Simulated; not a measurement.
Results of a calculation; reference values are marked as such.
Pu17+, 77 electrons, occupied as [Xe] 4f14 5d9.

Code: a radial shooting solver on a logarithmic mesh with Libxc functionals. Model: Dirac Kohn-Sham, relativistic LDA (MacDonald-Vosko exchange, VWN5 correlation), spin-unpolarised, spherical densities, finite nucleus; open shells fill j = l - 1/2 first; Fermi nuclear charge, rms radius 5.8948 fm.

Energy parts (hartree):
part                       energy
total                 -29496.2037
kinetic                36325.4781
electron-nucleus      -75458.4170
Hartree                10033.5689
exchange-correlation    -396.8337

Orbitals (lengths in bohr, moments of r in powers of bohr; r(max) is where P^2 peaks):
| orbital | occ. | eigenvalue (hartree) | <r^2> | r(max) | <1/r> |
|---|---|---|---|---|---|
| 1s1/2 | 2 | -4455.235 | 0.0002491 | 0.007868 | 126.5 |
| 2s1/2 | 2 | -849.5382 | 0.003652 | 0.04724 | 32.15 |
| 2p1/2 | 2 | -821.4647 | 0.002502 | 0.03350 | 32.13 |
| 2p3/2 | 4 | -667.3983 | 0.003661 | 0.04265 | 23.29 |
| 3s1/2 | 2 | -225.0924 | 0.02359 | 0.1333 | 11.69 |
| 3p1/2 | 2 | -212.0708 | 0.02111 | 0.1232 | 11.61 |
| 3p3/2 | 4 | -176.3099 | 0.02718 | 0.1413 | 9.263 |
| 3d3/2 | 4 | -155.4643 | 0.02030 | 0.1083 | 9.174 |
| 3d5/2 | 6 | -148.2434 | 0.02191 | 0.1131 | 8.709 |
| 4s1/2 | 2 | -66.81645 | 0.1086 | 0.2960 | 5.029 |
| 4p1/2 | 2 | -60.85747 | 0.1078 | 0.2914 | 4.925 |
| 4p3/2 | 4 | -51.38049 | 0.1346 | 0.3263 | 4.114 |
| 4d3/2 | 4 | -41.81891 | 0.1327 | 0.3132 | 3.944 |
| 4d5/2 | 6 | -40.07178 | 0.1410 | 0.3232 | 3.780 |
| 4f5/2 | 6 | -27.44064 | 0.1317 | 0.2724 | 3.531 |
| 4f7/2 | 8 | -26.97182 | 0.1357 | 0.2767 | 3.469 |
| 5s1/2 | 2 | -23.77649 | 0.4448 | 0.6068 | 2.292 |
| 5p1/2 | 2 | -21.36451 | 0.4747 | 0.6211 | 2.192 |
| 5p3/2 | 4 | -18.90497 | 0.5798 | 0.6890 | 1.902 |
| 5d3/2 | 4 | -15.24514 | 0.6772 | 0.7303 | 1.725 |
| 5d5/2 | 5 | -14.84066 | 0.7127 | 0.7506 | 1.670 |

The highest occupied level is 5d5/2 at -403.83 eV. The electron density at the nucleus is 7.11e+06 e/bohr^3. For comparison, the ionisation energy in NIST's Atomic Spectra Database is 416 eV (theoretical). In exact Kohn-Sham theory the highest level is minus the ionisation energy; the functional's error, spin-orbit coupling or QED terms that a run lacks, the filling of open shells and the uncertainty of a tabulated value can all part the two. Summed over all electrons, <r^2> = 15.09 bohr^2, which gives a Langevin (diamagnetic) susceptibility term of -12 x 10^-6 cm^3/mol.

Beside tabulated values, note that spin-unpolarised runs miss the spin-polarisation part of the exchange energy of open shells.

Timing: the calculation behind this took 0.15 s (wall time) on one thread (processor not recorded).
